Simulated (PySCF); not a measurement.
# Distorted geometries of [Yb(C6H6)]3+

[Yb(C6H6)]3+ (singlet in the valence; each metal's 4f electrons, 13 of them, lie in its core potential, out of spins and levels). PySCF 2.14.0, RKS PBE0, Yb lcecp-1-SVP with ECP59, C def2-SVP, H def2-SVP; non-relativistic Hamiltonian with scalar-relativistic core potentials where named; density fitting; no spin-orbit coupling. Relaxed geometry:

```xyz
13

Yb    0.0000    0.0000   -0.7648
C     1.4181    0.0000    1.4593
C     0.7091    1.2281    1.4593
C    -0.7091    1.2281    1.4593
C    -1.4181    0.0000    1.4593
C    -0.7091   -1.2281    1.4593
C     0.7091   -1.2281    1.4593
H     2.5195    0.0000    1.4872
H     1.2597    2.1819    1.4872
H    -1.2597    2.1819    1.4872
H    -2.5195    0.0000    1.4872
H    -1.2597   -2.1819    1.4872
H     1.2597   -2.1819    1.4872
```

**Question.** Order these distorted geometries by energy above the relaxed one, lowest first.
A.
```xyz
13

Yb   -0.0570    0.0099   -0.8230
C     1.4399   -0.0519    1.4472
C     0.7051    1.1844    1.5856
C    -0.6870    1.2939    1.4673
C    -1.3596    0.0111    1.4371
C    -0.7643   -1.3481    1.4884
C     0.6706   -1.1894    1.3873
H     2.5341   -0.0295    1.5503
H     1.2902    2.2032    1.4447
H    -1.2763    2.1599    1.4723
H    -2.5374    0.1303    1.4760
H    -1.2789   -2.1691    1.4476
H     1.3206   -2.2047    1.5331
```
B.
```xyz
13

Yb   -0.1671   -0.0208   -0.5349
C     1.4476    0.1059    1.6271
C     0.6423    1.0938    1.3014
C    -0.6462    1.2606    1.5283
C    -1.4650   -0.0777    1.5567
C    -0.8287   -1.1205    1.1630
C     0.6878   -1.2821    1.5116
H     2.7845   -0.0814    1.4885
H     1.3025    2.3773    1.2758
H    -1.1452    2.2210    1.6389
H    -2.6339   -0.0244    1.5325
H    -1.2275   -2.1931    1.2058
H     1.2489   -2.2585    1.6192
```
C.
```xyz
13

Yb    0.0403   -0.0832   -0.8911
C     1.5182   -0.0624    1.3824
C     0.7029    1.4068    1.4348
C    -0.8050    1.2406    1.5293
C    -1.5441   -0.1531    1.6549
C    -0.6839   -1.1818    1.5974
C     0.7344   -1.2305    1.4393
H     2.5897   -0.0011    1.4317
H     1.3167    2.2335    1.5051
H    -1.3156    2.2760    1.3641
H    -2.5610   -0.1066    1.5944
H    -1.3047   -2.1891    1.5260
H     1.3122   -2.1492    1.3456
```

**Answer.** A (1.76 eV), C (2.82 eV), B (6.01 eV).

**Question.** Which forces (eV/Å) act in the one that lies 1.76 eV up?

**Answer.** 
```
Yb   0.11  0.01  0.68
C   -1.49  2.68  0.67
C    2.55  3.29 -2.22
C    1.03 -4.89  0.17
C   -3.57 -0.85  0.42
C    4.65 10.59 -0.90
C    1.11 -6.36  1.34
H    0.07 -0.27 -0.26
H   -0.78 -1.91  1.02
H   -0.85  1.96  0.06
H    2.06 -0.60 -0.17
H   -3.37 -5.69 -0.01
H   -1.50  2.02 -0.80
```
Forces carry noise of the integration grid, about 0.01 to 0.03 eV/Å.

An lcecp potential fixes the number of 4f electrons, so in runs with it no electron can move into or out of that shell.

Run times: 4 timed runs behind this (inputs of 13 atoms) needed 12 to 84 s of wall time each, on 4 threads of AMD EPYC 7571. The hosts were shared with other jobs, which can slow a run.
